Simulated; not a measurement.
`C[CH](O)[SnH3]` at its PBE0-D4/def2-TZVP geometry, where that method's forces vanish. Charge 0, multiplicity 1. Sn takes the def2 core potential.

```xyz
12

C    -0.6078   -0.7135    1.1135
C    -0.3969    0.4453    0.1630
O    -1.4531    0.5670   -0.7768
Sn    1.4003    0.2302   -1.0325
H     0.2134   -0.7908    1.8312
H    -1.5329   -0.5802    1.6896
H    -0.6859   -1.6611    0.5748
H    -0.2900    1.3751    0.7388
H    -2.2840    0.6388   -0.2947
H     1.3099   -1.2333   -1.9082
H     2.7621    0.1754    0.0052
H     1.5647    1.5470   -2.1038
```

Q: What forces (eV/Å) does r2SCAN-D4/def2-TZVPP give on these atoms? (Best estimate.)

A: Computed: 
```
C1   0.003 -0.110  0.069
C2   0.158  0.060  0.202
O3  -0.177  0.015 -0.276
Sn4  0.079 -0.013 -0.053
H5  -0.010 -0.003 -0.002
H6   0.001  0.004 -0.009
H7   0.000  0.015  0.007
H8   0.010  0.025  0.015
H9  -0.048  0.004  0.043
H10 -0.004  0.011  0.007
H11 -0.010  0.001 -0.008
H12 -0.004 -0.009  0.006
```

Wall times of runs on this molecule (12 atoms): PBE0-D4/def2-TZVPP single point, 2.4 s; r2SCAN-D4/def2-TZVPP single point, 4 s; PBE0-D4/def2-TZVP relaxation, 18 s. They ran on 4 threads of Arm Neoverse V2. The hosts were shared, so the times are rough. The program was a development build.
